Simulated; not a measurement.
Born–Oppenheimer molecular dynamics of ClF2H2NSi (7 atoms, charge 0, multiplicity 1). It starts from a relaxed structure.

The calculation used RKS PBE0-D4/def2-SVP.

```json
{
 "ensemble": "NVE (velocity Verlet)",
 "time step": "1 fs",
 "steps asked": "300",
 "starting velocities drawn for": "2000 K",
 "seed": "719682"
}
```

Frames 20 fs apart, positions in Å.

Velocities at 0 fs (Å/ps):

```
Si 12.10 3.99 4.69
N 2.44 7.54 -4.38
H -20.28 43.49 10.21
H -6.77 -26.57 -34.13
F -13.94 -11.75 5.32
Cl -4.94 6.12 1.27
F 4.90 -12.04 -10.12
```

```xyz
7
Properties=species:S:1:pos:R:3 time_fs=0 energy_less_start_eV=0.000 T=2000
Si -0.020 0.016 0.080
N 0.037 -0.099 1.760
H -0.794 -0.255 2.318
H 0.786 0.335 2.285
F 1.486 0.026 -0.471
Cl -0.948 1.664 -0.692
F -0.799 -1.246 -0.529
7
Properties=species:S:1:pos:R:3 time_fs=20 energy_less_start_eV=0.522 T=1215
Si -0.082 0.013 0.077
N 0.040 0.041 1.808
H -0.623 0.662 2.332
H 0.898 -0.037 2.240
F 1.524 -0.195 -0.474
Cl -1.021 1.746 -0.650
F -0.627 -1.306 -0.634
7
Properties=species:S:1:pos:R:3 time_fs=40 energy_less_start_eV=0.587 T=1097
Si 0.006 0.054 0.059
N -0.045 0.186 1.690
H 0.014 1.085 2.126
H 0.527 -0.514 2.171
F 1.450 -0.254 -0.425
Cl -1.038 1.707 -0.575
F -0.603 -1.339 -0.695
7
Properties=species:S:1:pos:R:3 time_fs=60 energy_less_start_eV=0.929 T=586
Si -0.030 -0.001 -0.023
N -0.115 0.211 1.713
H 0.052 1.112 2.074
H -0.155 -0.494 2.512
F 1.637 -0.186 -0.481
Cl -1.016 1.640 -0.541
F -0.692 -1.221 -0.613
7
Properties=species:S:1:pos:R:3 time_fs=80 energy_less_start_eV=0.805 T=766
Si 0.141 -0.003 0.082
N -0.156 0.081 1.696
H -0.376 0.998 2.158
H -0.169 -0.711 2.322
F 1.548 -0.031 -0.530
Cl -0.980 1.653 -0.611
F -0.867 -1.285 -0.569
7
Properties=species:S:1:pos:R:3 time_fs=100 energy_less_start_eV=0.595 T=1096
Si -0.075 0.021 0.092
N -0.084 -0.118 1.807
H -0.742 0.539 2.299
H 0.133 -0.899 2.354
F 1.492 0.080 -0.606
Cl -0.870 1.647 -0.695
F -0.748 -1.239 -0.443
7
Properties=species:S:1:pos:R:3 time_fs=120 energy_less_start_eV=0.833 T=728
Si -0.074 0.053 0.168
N 0.005 -0.149 1.821
H -0.540 0.063 2.589
H 0.428 -1.092 1.914
F 1.278 0.102 -0.534
Cl -0.826 1.726 -0.778
F -0.709 -1.397 -0.475
7
Properties=species:S:1:pos:R:3 time_fs=140 energy_less_start_eV=0.651 T=1000
Si -0.164 0.017 0.131
N 0.098 -0.167 1.837
H -0.547 0.305 2.425
H 0.523 -1.010 2.275
F 1.376 0.045 -0.485
Cl -0.863 1.783 -0.786
F -0.680 -1.397 -0.476
7
Properties=species:S:1:pos:R:3 time_fs=160 energy_less_start_eV=0.272 T=1598
Si -0.045 0.032 0.061
N -0.043 0.011 1.726
H -0.391 0.637 2.520
H 0.387 -0.856 2.000
F 1.489 -0.049 -0.439
Cl -0.921 1.704 -0.684
F -0.757 -1.336 -0.518
7
Properties=species:S:1:pos:R:3 time_fs=180 energy_less_start_eV=0.550 T=1159
Si 0.097 0.043 0.029
N -0.182 0.121 1.697
H -0.442 1.130 1.810
H 0.117 -0.385 2.515
F 1.591 -0.155 -0.473
Cl -0.985 1.619 -0.584
F -0.829 -1.220 -0.591
7
Properties=species:S:1:pos:R:3 time_fs=200 energy_less_start_eV=0.828 T=736
Si 0.055 -0.034 0.068
N -0.205 0.286 1.732
H -0.712 1.070 1.978
H 0.319 -0.284 2.413
F 1.639 -0.249 -0.536
Cl -1.021 1.617 -0.559
F -0.728 -1.132 -0.662
7
Properties=species:S:1:pos:R:3 time_fs=220 energy_less_start_eV=0.763 T=830
Si 0.031 0.070 0.093
N -0.002 0.216 1.770
H -0.791 0.763 1.984
H 0.478 -0.271 2.493
F 1.424 -0.248 -0.425
Cl -1.009 1.657 -0.602
F -0.655 -1.293 -0.762
```

Of the whole run (300 fs, mean temperature of the second half 1068 K): The conserved energy stayed within 2.4 meV per atom of its start (net change 0.41 meV per atom), so the integration is sound. Over the second half the temperature averaged 0.53 of the 2000 K drawn at the start: a run that starts near a minimum puts about half its kinetic energy into the potential. A run of 0.3 ps of so small a system gives no equilibrium averages.

The run took 18 min on 1 thread of Arm Neoverse V1, with other jobs on the host, peak memory 0.17 GiB.
